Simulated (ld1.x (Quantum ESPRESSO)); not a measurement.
## Building the RRKJ potential for lutetium (PW91, scalar-relativistic).

Input for ld1.x (Quantum ESPRESSO) 7.5:

```
&input
   title='Lu', zed=71., rel=1, dft='PW91', iswitch=3,
   config='[Xe] 4f13 5d2 6s2 6p0',
   nld=4, rlderiv=2.30, eminld=-7.0, emaxld=5.0, deld=0.02
 /
 &inputp
   pseudotype=2, tm=.false., rho0=0.02, lloc=0,
   nlcc=.false.,
   file_pseudopw='Lu.UPF', file_wfcaegen='ae.wfc', file_wfcncgen='nc.wfc', file_beta='beta', file_chi='chi'
 /
4
5P  2  1   6.00   0.00  1.30  1.30  0.0
5D  3  2   2.00   0.00  2.10  2.10  0.0
4F  4  3  13.00   0.00  0.80  0.80  0.0
5S  1  0   2.00   0.00  1.25  1.25  0.0
 &test
   configts(1)='4f13 5s2 5p6 5d2 6s2 6p0'
 /
```

Command:

```bash
ld1.x < Lu.in > Lu.out
```

Resulting log (shortened: banner, matrices, multipoles, cross overlaps and the repeated all-electron block are left out):

```
[... start of the log left out ...]
     Exc  =    -602.453042 Ry,    -301.226521 Ha,   -8196.791214 eV

     normalization and overlap integrals

     s(1S/1S) =  1.000000  <r> =   0.0193  <r2> =    0.0005  r(max) =   0.0121
     s(2S/2S) =  1.000000  <r> =   0.0818  <r2> =    0.0079  r(max) =   0.0689
     s(2P/2P) =  1.000000  <r> =   0.0729  <r2> =    0.0065  r(max) =   0.0564
     s(3S/3S) =  1.000000  <r> =   0.2126  <r2> =    0.0517  r(max) =   0.1969
     s(3P/3P) =  1.000000  <r> =   0.2123  <r2> =    0.0523  r(max) =   0.1920
     s(4S/4S) =  1.000000  <r> =   0.4774  <r2> =    0.2573  r(max) =   0.4437
     s(4P/4P) =  1.000000  <r> =   0.5070  <r2> =    0.2924  r(max) =   0.4664
     s(3D/3D) =  1.000000  <r> =   0.1925  <r2> =    0.0434  r(max) =   0.1572
     s(5S/5S) =  1.000000  <r> =   1.1542  <r2> =    1.4993  r(max) =   1.0380
     s(5P/5P) =  1.000000  <r> =   1.3621  <r2> =    2.1111  r(max) =   1.1762
     s(4D/4D) =  1.000000  <r> =   0.5455  <r2> =    0.3453  r(max) =   0.4782
     s(4F/4F) =  1.000000  <r> =   0.6910  <r2> =    0.6184  r(max) =   0.4664
     s(5D/5D) =  1.000000  <r> =   2.5070  <r2> =    7.8769  r(max) =   1.7114
     s(6S/6S) =  1.000000  <r> =   3.4881  <r2> =   13.8950  r(max) =   2.9295
     s(6P/6P) =  1.000000  <r> =   5.1987  <r2> =   31.4851  r(max) =   4.0545

     ------------------------ End of All-electron run ------------------------

     --------------------- Generating NC pseudopotential ---------------------

      Generating local pot.: lloc=0, matching radius rcloc =   1.2500

      Wfc   5P  rcut= 1.300  Estimated cut-off energy=      103.93 Ry
     l=   1 Node at 0.30876344
      This function has    1 nodes for 0 < r <    1.300

 %%%%%%%%%%%%%%%%%%%%%%%%%%%%%%%%%%%%%%%%%%%%%%%%%%%%%%%%%%%%%%%%%%%%%%%%%%%%%%
     Error in routine compute_phi (1):
     phi has nodes before r_c
 %%%%%%%%%%%%%%%%%%%%%%%%%%%%%%%%%%%%%%%%%%%%%%%%%%%%%%%%%%%%%%%%%%%%%%%%%%%%%%

     stopping ...
```

The run stopped because the RRKJ expansion in Bessel functions gave a pseudo-wave with a node inside its radius.

The run took about 0.18 s on one core of a shared server CPU.
